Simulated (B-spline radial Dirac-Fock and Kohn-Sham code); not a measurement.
# Scattering functions of Th⁴²⁺

System: the Th⁴²⁺ ion, [Kr] 4d10 4f2.

The run's input, task.json:

```json
{"items": [{
  "Z": 90,
  "q": 42,
  "cfg": [[1, 0, 2], [2, 0, 2], [2, 1, 6], [3, 0, 2], [3, 1, 6], [3, 2, 10], [4, 0, 2], [4, 1, 6], [4, 2, 10], [4, 3, 2]],
  "A": 232,
  "rrms": 5.7848,
  "do": ["scatter"],
  "s": [0.0, 0.05, 0.1, 0.15, 0.2, 0.25, 0.3, 0.35, 0.4, 0.45, 0.5, 0.6, 0.7, 0.8, 0.9, 1.0, 1.1, 1.2, 1.4, 1.6, 1.8, 2.0, 2.5, 3.0, 3.5, 4.0, 5.0, 6.0],
  "pz": [0, 0.1, 0.2, 0.3, 0.4, 0.5, 0.6, 0.8, 1.0, 1.2, 1.4, 1.6, 1.8, 2.0, 2.5, 3.0, 4.0, 5.0, 7.0, 10.0, 15.0, 20.0, 30.0, 40.0, 60.0, 100.0],
  "hv_scatter": [1000, 5000, 10000, 20000, 30000, 100000, 200000, 1000000]
}]}
```

Run with: `python xray_run.py task.json out`

Method: relativistic Hartree-Fock (Dirac-Fock) wave functions, averaged over the configuration. Computed with a B-spline atomic structure program. f₀ is the Fourier transform of the spherical electron density, S the Waller-Hartree incoherent function, and s = sin θ/λ.

```csv
s (Å⁻¹),f₀,S
0,48.000,0.000
0.05,47.946,0.043
0.1,47.784,0.170
0.15,47.516,0.379
0.2,47.145,0.667
0.25,46.674,1.030
0.3,46.109,1.463
0.35,45.455,1.957
0.4,44.718,2.508
0.45,43.905,3.107
0.5,43.025,3.747
0.6,41.093,5.121
0.7,38.991,6.573
0.8,36.785,8.058
0.9,34.541,9.537
1,32.318,10.986
1.1,30.166,12.390
1.2,28.125,13.743
1.4,24.486,16.292
1.6,21.515,18.651
1.8,19.192,20.836
2,17.412,22.850
2.5,14.436,27.103
3,12.272,30.318
3.5,10.287,32.777
4,8.525,34.747
5,6.127,37.777
6,4.972,40.009
```

f₀ starts at the number of electrons, 48, and has fallen to half at s ≈ 1.43 Å⁻¹. The sum of ⟨r²⟩ over the electrons is 2.941 bohr².
